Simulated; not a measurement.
The numbers below are computed, except where a source is named.
The nobelium ion No+, configuration [Rn] 5f14 7s(up 0.625, down 0.375) (fractional occupations, a model configuration). Code: a radial shooting solver on a logarithmic mesh with Libxc functionals. Model: non-relativistic Kohn-Sham, PBE, spin-polarised, spherical densities, point nucleus; relativity is left out, which matters for an element this heavy.

X-ray form factor f0, the Fourier transform of the density (f0(0) = 101):

| sin(theta)/lambda (1/angstrom) | f0 (electrons) |
|---|---|
| 0.05 | 99.725 |
| 0.1 | 96.483 |
| 0.15 | 92.198 |
| 0.2 | 87.400 |
| 0.25 | 82.417 |
| 0.3 | 77.527 |
| 0.4 | 68.672 |
| 0.5 | 61.271 |
| 0.6 | 55.104 |
| 0.8 | 45.571 |
| 1 | 38.830 |
| 1.25 | 32.726 |
| 1.5 | 27.762 |
| 2 | 19.777 |

The run behind this took 0.28 s of wall time on one thread (processor not recorded).
